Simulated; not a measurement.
Reactions of `C=N[SiH](N)F`.

Isolated molecules relaxed with PBE0-D4/def2-TZVP; ΔE leaves out vibrations. CCSD(T)/CBS is the MP2 limit (def2-TZVPP, def2-QZVPP) plus CCSD(T) − MP2 in def2-TZVPP, frozen cores. This one scheme is used for every species. Each species was taken in one conformer, which may not be the lowest.

(1) Order these by ΔE at CCSD(T)/CBS, lowest first. (An estimate is asked.)
A. `C=N[SiH](N)F` + HCl → `C=N[SiH](N)Cl` + H–F
B. `C=N[SiH](N)F` + H₂ → `C=N[SiH2]N` + H–F
C. `C=N[SiH](N)F` + CH₄ → `C=N[SiH](C)F` + NH₃
D. `C=N[SiH](N)F` + `C[Si](C)(F)Cl` → `C=N[SiH](C)F` + `C[Si](N)(F)Cl`
E. `C=N[SiH](N)F` + `N[SiH](O)F` → `N[Si@@H](F)O[Si@@H](N)F` + `C=N`
F. `C=N[SiH](N)F` + `N=CF` → `N[SiH](F)/N=C/F` + `C=N`

Largest T1 diagnostic: 0.013, for `N=CF`.

Results:

(1) E (-19.8 kcal/mol), F (-4.0 kcal/mol), D (-0.1 kcal/mol), A (+10.0 kcal/mol), C (+15.4 kcal/mol), B (+33.1 kcal/mol).

Wall times of runs on species here: PBE0-D4/def2-TZVP vibrational analysis (15 runs), 0.15 s to 3.4 min each. They ran on 2 to 4 threads of various AMD EPYC, Arm Neoverse and Intel Xeon processors (where recorded). Some shared hosts; development build.
